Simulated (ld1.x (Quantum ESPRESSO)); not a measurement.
**lawrencium (Lr): TM pseudisation with LDA (PZ), scalar-relativistic reference atom.**

Input for ld1.x (Quantum ESPRESSO) 7.5:

```
&input
   title='Lr', zed=103., rel=1, dft='PZ', iswitch=3,
   config='[Rn] 5f14 6d0 7s1 7p0',
   nld=4, rlderiv=3.25, eminld=-8.0, emaxld=5.0, deld=0.04
 /
 &inputp
   pseudotype=2, tm=.true., lloc=-2, rcloc=2.80,
   nlcc=.false.,
   file_pseudopw='Lr.UPF', file_wfcaegen='ae.wfc', file_wfcncgen='nc.wfc', file_beta='beta', file_chi='chi'
 /
4
6S  1  0   2.00   0.00  1.35  1.35  0.0
6P  2  1   6.00   0.00  2.30  2.30  0.0
6D  3  2   0.00   0.00  3.00  3.00  0.0
5F  4  3  14.00   0.00  0.30  0.30  0.0
 &test
   configts(1)='5f14 6s2 6p6 6d0 7s1 7p0'
 /
```

Command:

```bash
ld1.x < Lr.in > Lr.out
```

Output (shortened: banner, matrices, multipoles, cross overlaps and the repeated all-electron block are left out):

```
[... start of the log left out ...]
      Local pseudo, rcloc= 2.830 Estimated cut-off energy=     3.86 Ry

      Wfc   6S  rcut= 1.337  Using Troullier-Martins method

      Wfc   6P  rcut= 2.317  Using Troullier-Martins method

      Wfc   6D  rcut= 2.975  Using Troullier-Martins method

      Wfc   5F  rcut= 0.298  Using Troullier-Martins method

       Warning: n=4, l=3 expected 0 nodes, found 1
       Setting wfc to zero for this iteration
       (This warning will only be printed once per wavefunction)

     ------------------- End of pseudopotential generation -------------------

     Computing logarithmic derivative in   3.26755

       Warning: n=1, l=0 expected 0 nodes, found 1
       Setting wfc to zero for this iteration
       (This warning will only be printed once per wavefunction)

       Warning: n=2, l=1 expected 0 nodes, found 2
       Setting wfc to zero for this iteration
       (This warning will only be printed once per wavefunction)

       Warning: n=2, l=0 expected 1 nodes, found 3
       Setting wfc to zero for this iteration
       (This warning will only be printed once per wavefunction)

 %%%%%%%%%%%%%%%%%%%%%%%%%%%%%%%%%%%%%%%%%%%%%%%%%%%%%%%%%%%%%%%%%%%%%%%%%%%%%%
     Error in routine run_pseudo (1):
     Errors in PS-KS equation
 %%%%%%%%%%%%%%%%%%%%%%%%%%%%%%%%%%%%%%%%%%%%%%%%%%%%%%%%%%%%%%%%%%%%%%%%%%%%%%

     stopping ...
```

The run stopped because the pseudo-atom solver did not find the valence states with the expected number of nodes, which is the usual sign of a ghost state.

The run took about 0.72 s on one core of a shared server CPU.
